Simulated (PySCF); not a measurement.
**H$_{2}$AlS (charge 1, multiplicity 1)**

Calculation: B3LYP-D3(BJ)/def2-TZVP (PySCF 2.14.0). In this run the bonds changed from the drawn structure [AlH2][S+].

- HOMO: -13.64 eV
- LUMO: -8.00 eV
- HOMO–LUMO gap: 5.63 eV
- total energy: -641.6163 Ha
- cost: very roughly 6 core-seconds

```xyz
4

Al    -0.1742     0.7183    -0.4747
S      1.1394    -0.8780    -0.0257
H      0.1187    -1.7685    -0.0774
H     -1.0839     1.9283    -0.8003
```
Charge +1, spin multiplicity 1.
